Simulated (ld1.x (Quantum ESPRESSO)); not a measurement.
# Pseudopotential generation for Bk (Z = 97): TM, PBE, scalar-relativistic.

- Element: berkelium (Bk)
- Generator: ld1.x (Quantum ESPRESSO) 7.5
- Type: norm-conserving Troullier–Martins (Kleinman–Bylander form)
- Functional: PBE
- Relativity: scalar-relativistic
- Frozen core: [Xe] 4f14 5d10
- Valence charge: 19
- Reference configuration: 5f8 6s2 6p6 6d1 7s2 7p0
- Partial waves: 6s (bound): rc 1.45 bohr; 6p (bound): rc 1.50 bohr; 6d (bound): rc 3.00 bohr; 5f (bound): rc 1.25 bohr
- Local potential: all-electron potential smoothed inside 2.10 bohr (lloc = -1)
- Core correction: a·sin(br)/r model core, default radius (core density twice the valence density)

Occupied shells without a wave of their own: 7s. They enter only through the test configuration that unscreens the potential, and ld1.x also counts them in the model core charge.

Poles of the logarithmic derivatives, all-electron (AE) and pseudo (PS). s: poles at -4.3, 1.3 (AE) and -4.3, 1.5 (PS) Ry. p: poles at -1.9, 2.9 (AE) and -1.9, 2.9 (PS) Ry. d: poles at 0.5 (AE) and 0.5, 4.7 (PS) Ry. f: poles at -0.5, 3.1 (AE) and -0.5, 3.3 (PS) Ry. Test radius 3.26 bohr.

* Cutoffs needed: 160 Ry and 180 Ry (the cutoffs (Ry, on a coarse ladder) from which the occupation-weighted sum of valence levels, in a spherical-Bessel basis at the reference potential, stays within 10 and 1 mRy of its value at 400 Ry)
* Ghost test: no extra level below or beside the all-electron valence levels (s, p, d, f tested) (spherical-Bessel basis up to 400 Ry, 20 bohr box)
* Largest excitation error: -268 meV (all-electron minus pseudo) for 5f9 6s1 6p6 6d0 7s2 7p0, out of 7 test configurations

ld1.x takes every shell without a wave as core, so the model core holds the 7s electrons as well and exchange and correlation see them twice. This cancels in the reference configuration, but the file is broken for other ones, and its errors say nothing about a proper core correction.

Timing: the run behind this took 3.5 s (wall time) on one thread (processor not recorded).
